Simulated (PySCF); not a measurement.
Electron correlation in Fe⁺ (iron, charge +1)

[Ar] 3d5 4s2, high-spin 6S determinant (an excited configuration). Calculation: PySCF 2.14, in x2c-TZVPPall; scalar relativity by spin-free X2C-1e. Frozen: [Ne]; 15 electrons correlated.

```json
{"level": "CCSD", "correlation energy (mhartree)": "-449.13"}
{"level": "(T)", "correlation energy (mhartree)": "-10.12"}
{"level": "CCSD(T)", "correlation energy (mhartree)": "-459.25"}
```

Diagnostics: T1 = 0.011, D1 = 0.0403, largest double amplitude 0.101.

Cost of the coupled-cluster step: 21 s of wall time on 1 thread of Neoverse-V1 (shared host), for 15 correlated electrons.

Iterations:

```
CC2 = 0
CCSD nocc = (np.int64(10), np.int64(5)), nmo = (59, 59)
frozen orbitals [[0, 1, 2, 3, 4], [0, 1, 2, 3, 4]]
max_cycle = 100
direct = 0
conv_tol = 1e-08
conv_tol_normt = 1e-06
diis_space = 8
diis_start_cycle = 0
Init t2, MP2 energy = -0.440956329306214
Init E_corr(UCCSD) = -0.440956329310927
cycle = 1  E_corr(UCCSD) = -0.441125160996161  dE = -0.000168831685  norm(t1,t2) = 0.0588122
cycle = 2  E_corr(UCCSD) = -0.447724728772596  dE = -0.00659956778  norm(t1,t2) = 0.0189639
cycle = 3  E_corr(UCCSD) = -0.448665668165419  dE = -0.000940939393  norm(t1,t2) = 0.00821727
cycle = 4  E_corr(UCCSD) = -0.449162167384267  dE = -0.000496499219  norm(t1,t2) = 0.0019768
cycle = 5  E_corr(UCCSD) = -0.449126457008325  dE = 3.57103759e-05  norm(t1,t2) = 0.000691498
cycle = 6  E_corr(UCCSD) = -0.44912176703089  dE = 4.68997744e-06  norm(t1,t2) = 0.000299371
cycle = 7  E_corr(UCCSD) = -0.449137112777002  dE = -1.53457461e-05  norm(t1,t2) = 0.00012792
cycle = 8  E_corr(UCCSD) = -0.449134930547896  dE = 2.18222911e-06  norm(t1,t2) = 3.95535e-05
cycle = 9  E_corr(UCCSD) = -0.449134301092746  dE = 6.2945515e-07  norm(t1,t2) = 1.27349e-05
cycle = 10  E_corr(UCCSD) = -0.449134601795548  dE = -3.00702803e-07  norm(t1,t2) = 3.41799e-06
cycle = 11  E_corr(UCCSD) = -0.449134657928468  dE = -5.61329194e-08  norm(t1,t2) = 9.27865e-07
cycle = 12  E_corr(UCCSD) = -0.449134663292218  dE = -5.36375061e-09  norm(t1,t2) = 1.95747e-07
UCCSD converged
E(UCCSD) = -1271.471818862431  E_corr = -0.4491346632922184
UCCSD(T) correction = -0.0101180982644868
```

This basis was not built for core-valence correlation, so the inner-shell part is incomplete.
